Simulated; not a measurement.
Reaction (redistribution): `CB(O)[SiH3]` + `[SiH3][SiH2]I` → `CB(O)[SiH2]I` + disilane

Program: an electronic-structure code. Geometries: PBE0-D4/def2-TZVP. ΔE: electronic, gas phase. CCSD(T)/CBS adds triple-zeta CCSD(T) − MP2 to the extrapolated MP2 energy (def2 sets, frozen cores). Functionals use def2-TZVPP. Elements past krypton have def2 core potentials. For I outer-core shells are correlated without core-valence functions, which leaves a few kJ/mol of doubt a bond. Each species was taken in one conformer, which may not be the lowest.

```
             level  ΔE (kJ/mol)
         r2SCAN-D4         -5.2
SCS-MP2/def2-TZVPP         -4.8
```

Q: What does CCSD(T)/CBS give? (Estimate.)

A: Computed: -4.0 kJ/mol. The listed levels differ from it by -1.2, -0.8 kJ/mol.

Largest T1 diagnostic among the species: 0.013.

CCSD(T)/CBS has its own doubt, a few kJ/mol and more with outer-core shells, so smaller differences from it don't rank the levels.

Wall-clock times of runs on species here: PBE0-D4/def2-TZVP vibrational analysis (3 runs), 20 s to 3.1 min each. They ran on 2 threads of Arm Neoverse V1 or Intel Xeon Platinum 8259CL (where recorded). Some shared hosts; development build.
